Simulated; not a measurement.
Sg, 106 electrons, occupied as [Rn] 5f14 6d4 7s2. Method: scalar-relativistic Kohn-Sham, PBEsol, spin-polarised, spherical densities, finite nucleus; open shells are filled with parallel spins first (spin-orbit coupling, left out, can overturn this in heavy ions); Fermi nuclear charge, rms radius 5.97 fm (estimated from 0.836 A^(1/3) + 0.57 fm); computed with a radial shooting solver on a logarithmic mesh with Libxc functionals.

Normalised radial functions P(r) = r R(r), r in bohr:

| r | 6p down | 5f up | 6d up |
|---|---|---|---|
| 0.001785 | 0.0105 | 0.0000 | 0.0001 |
| 0.002112 | 0.0135 | 0.0000 | 0.0001 |
| 0.002478 | 0.0172 | 0.0000 | 0.0002 |
| 0.002932 | 0.0221 | 0.0000 | 0.0003 |
| 0.003468 | 0.0282 | 0.0000 | 0.0004 |
| 0.004102 | 0.0359 | 0.0000 | 0.0006 |
| 0.004814 | 0.0450 | 0.0000 | 0.0009 |
| 0.005695 | 0.0567 | 0.0000 | 0.0014 |
| 0.006736 | 0.0708 | 0.0001 | 0.0021 |
| 0.007969 | 0.0875 | 0.0002 | 0.0033 |
| 0.009352 | 0.1058 | 0.0003 | 0.0048 |
| 0.01106 | 0.1271 | 0.0005 | 0.0073 |
| 0.01309 | 0.1496 | 0.0010 | 0.0108 |
| 0.01548 | 0.1717 | 0.0018 | 0.0159 |
| 0.01817 | 0.1897 | 0.0030 | 0.0227 |
| 0.02149 | 0.2018 | 0.0054 | 0.0325 |
| 0.02542 | 0.2020 | 0.0093 | 0.0455 |
| 0.03007 | 0.1848 | 0.0160 | 0.0622 |
| 0.03529 | 0.1475 | 0.0263 | 0.0815 |
| 0.04174 | 0.0834 | 0.0434 | 0.1042 |
| 0.04938 | -0.0040 | 0.0699 | 0.1272 |
| 0.05841 | -0.1054 | 0.1095 | 0.1463 |
| 0.06855 | -0.1977 | 0.1627 | 0.1552 |
| 0.08109 | -0.2638 | 0.2375 | 0.1475 |
| 0.09592 | -0.2692 | 0.3314 | 0.1156 |
| 0.1135 | -0.1930 | 0.4385 | 0.0562 |
| 0.1332 | -0.0465 | 0.5400 | -0.0217 |
| 0.1575 | 0.1492 | 0.6232 | -0.1116 |
| 0.1863 | 0.3187 | 0.6518 | -0.1848 |
| 0.2204 | 0.3800 | 0.5936 | -0.2116 |
| 0.2587 | 0.2868 | 0.4363 | -0.1735 |
| 0.306 | 0.0397 | 0.1633 | -0.0648 |
| 0.362 | -0.2714 | -0.1918 | 0.0883 |
| 0.4282 | -0.5039 | -0.5711 | 0.2344 |
| 0.5025 | -0.5341 | -0.8874 | 0.3132 |
| 0.5944 | -0.3203 | -1.1085 | 0.2924 |
| 0.7031 | 0.0801 | -1.1830 | 0.1605 |
| 0.8318 | 0.5244 | -1.1194 | -0.0501 |
| 0.9761 | 0.8538 | -0.9672 | -0.2751 |
| 1.155 | 1.0157 | -0.7604 | -0.4866 |
| 1.366 | 0.9809 | -0.5500 | -0.6365 |
| 1.616 | 0.8055 | -0.3665 | -0.7089 |
| 1.896 | 0.5841 | -0.2303 | -0.7090 |
| 2.243 | 0.3646 | -0.1297 | -0.6517 |
| 2.653 | 0.1982 | -0.0662 | -0.5559 |
| 3.139 | 0.0929 | -0.0303 | -0.4417 |
| 3.683 | 0.0387 | -0.0127 | -0.3315 |
| 4.357 | 0.0128 | -0.0044 | -0.2267 |
| 5.154 | 0.0034 | -0.0013 | -0.1423 |
| 6.097 | 0.0007 | -0.0003 | -0.0816 |
| 7.155 | 0.0001 | -0.0001 | -0.0438 |
| 8.464 | 0.0000 | 0.0000 | -0.0201 |
| 10.01 | 0.0000 | 0.0000 | -0.0080 |
| 11.84 | 0.0000 | 0.0000 | -0.0027 |
| 13.9 | 0.0000 | 0.0000 | -0.0008 |
| 16.44 | 0.0000 | 0.0000 | -0.0002 |

6p down: eigenvalue -39.276 eV, 4 radial nodes at r = 0.0490, 0.139, 0.313, 0.682 bohr, <r> = 1.36 bohr, 90 % of the charge inside 1.97 bohr. 5f up: eigenvalue -29.540 eV, 1 radial node at r = 0.332 bohr, <r> = 0.866 bohr, 90 % of the charge inside 1.34 bohr. 6d up: eigenvalue -4.419 eV, 3 radial nodes at r = 0.128, 0.330, 0.802 bohr, <r> = 2.32 bohr, 90 % of the charge inside 3.65 bohr.

Timing: the run behind this took 0.48 s of wall time on one thread (processor not recorded).
